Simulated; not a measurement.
Correlation energies from several functionals, in hartree. Species: Ti4+ [Ar]; Cu [Ar] 3d10 4s1; Cd+ [Kr] 4d10 5s1; Ga+ [Ar] 3d10 4s2. Calculated with a radial shooting solver on a logarithmic mesh with Libxc functionals: non-relativistic Kohn-Sham, PBE, spin-polarised, spherical densities, point nucleus. Every spin shell is full or empty, so the densities are truly spherical. Functionals are evaluated on that one density, not self-consistently.

functional,Ti4+,Cu,Cd+,Ga+
PW92,-1.5857,-2.5436,-4.5072,-2.7139
PZ,-1.5827,-2.5387,-4.5046,-2.7101
Chachiyo,-1.5602,-2.5035,-4.4470,-2.6731
LYP,-0.81472,-1.3692,-2.3926,-1.4571
P86,-0.87775,-1.5246,-2.8403,-1.6283
AM05,-1.4454,-2.3404,-4.1974,-2.5003
OP (B88),-0.79828,-1.3182,-2.3253,-1.4037
revTPSS,-0.78479,-1.3666,-2.5401,-1.4585
SCAN,-0.74924,-1.3645,-2.5053,-1.4501

Cost: 4 timed runs behind this took 0.11 to 0.2 s of wall time each, on one thread (processor not recorded).
